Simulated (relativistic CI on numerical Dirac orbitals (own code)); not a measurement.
**What each ingredient does to the levels of Db+**

Base calculation: Dirac-Coulomb-Breit CI, separate exchange-only KLI orbitals for each configuration, QED by a radiative potential, valence Slater integrals scaled by 0.85, P86 correlation energy added to each configuration.

CI space (outside the closed core [Rn] 5f14): 6d²7s², 6d³7s, 6d⁴, 6d²7s7p, 6d7s²7p, 6d³7p, 6d²7s7d, 6d7s²6f, 6d²7s7f, 6d7s²8s, 6d7s²8p, 6d³7d, 6d²7s8s, 6d7s²7d, 6d7s²9s, 6d7s²8d, 6d7s²9p, 6d7s²5g, 6d³6f, 6d³8s, 6d7s²7f, 6d²7s8p, 6d7s²10s, 6d²7p8s, 6d7s²9d, 7s²7p7d, 6d7s²10p, 7s²7p², 7s7p³, 7s7p²7d, 7s7p²7f, 6d²7p², 6d7p³, 6d6f7p², 6d7s7p², 6d7p²7d, 7s6f7p², 6d7p²7f, 6d²7d², 6d7p7d², 6d6f7d², 7s²7d², 7s7p7d², 7s7d³, 7s7d²7f, 7s²7d8s, 7s7p7d8s, 7s7d²8s, 7s7d7f8s, 6d7s6f7p, 6d6f7p7d, 7s6f²7p, 6d6f7p7f, 6d²6f², 6d6f²7p, 6d6f³, 7s²6f², 7s6f²7d, 7s6f²7f. Double excitations out of closed p, d and f shells are left out; levels of such configurations are missing from the list, as are those of other unlisted configurations, and high levels can miss mixing partners. These lack a partner that the ground configuration has and come out too high: 6d7s²8s, 6d7s²8p, 6d7s²9s, 6d7s²8d, 6d7s²9p.

Variants: (1) Slater integrals left unscaled; (2) valence Slater integrals scaled by 0.75; (3) Breit term removed. Shifts of the energy above 6d²7s² ³F2, in cm⁻¹, for the lowest level and the first level of each name with at least 55 % of one term (blank where a level changes its place among those of its configuration and J or its character, or is not in the variant):

```tsv
Level	Base	Δ(1)	Δ(2)	Δ(3)
6d²7s² ³F2	0.0	0.0	0.0	0.0
6d²7s² ³P0	5162.0	+47.2	-77.1	+109.1
6d²7s² ³F3	6152.5	+40.9	-5.8	+209.9
6d²7s² ³P1	7953.2	-167.3	+123.8	+226.9
6d³7s ⁵F1	10574.0	-237.5	+230.6	+135.5
6d²7s² ³F4	10593.9	+313.9	-220.8	+301.4
6d³7s ⁵F2	12267.5	-234.0	+229.4	+198.6
6d³7s ⁵F3	14705.7	-266.8	+273.5	+295.2
6d³7s ⁵F4	17691.9	-696.7	+69.7	+400.9
6d³7s ⁵F5	19705.6	-28.2	+69.0	+422.3
6d³7s ⁵P1	21784.4	+944.0	-567.8	+308.0
6d³7s ⁵P2	22304.9	+1088.3	-722.0	+299.2
6d³7s ⁵P3	24766.0	+875.1	-561.6	+393.3
6d³7s ³G3	25570.9	+1315.9	-778.6	+336.1
6d³7s ³F2	26334.3	+1657.8	-1070.6	+282.2
6d³7s ³H6	32866.0	+1893.2	-1180.6	+502.8
6d³7s ³F4	34741.6	+1858.5	-1318.4	+483.3
6d²7s7p ⁵G°4	36069.5	-1025.2	+775.9	+134.1
6d⁴ ⁵D0	37901.2	+764.9	+13.8	+349.3
6d²7s7p ⁵D°0	38328.9	+367.0	-192.2	-61.7
6d⁴ ⁵D1	39379.4	+542.6	-168.4	+425.0
6d²7s7p ⁵D°1	40488.1	+179.0	-105.0	+41.7
```

For a near-neutral ion this model can misplace configurations by up to about 10,000 cm⁻¹ (more where the count of f electrons changes) and terms by 10 to 25 % of their spread. Rates follow the energies as ν³ (E1, M1) or ν⁵ (E2), so they and the lifetimes can be off by large factors. The fine structure of a lone outer electron comes out too small, for d and f at times inverted, and misplaced configurations move strength between like terms.

Ionisation energy from the two ground configurations alone: base 15.17 eV; Slater integrals left unscaled 15.06 eV; valence Slater integrals scaled by 0.75 15.24 eV; Breit term removed 15.19 eV. The NIST ASD value (theoretical) is 14 eV. The gap of more than 2 % comes from missing correlation, or from a tabulated value that is itself an estimate.

LS names give the leading component of a level, which can be under half, so a name can repeat, a term be missing and a line seem to break the LS rules.

Run times: 4 timed runs behind this took 17 to 19 s of wall time each, on one thread of Intel Xeon 6975P-C (Granite Rapids). The hosts were shared with other jobs.
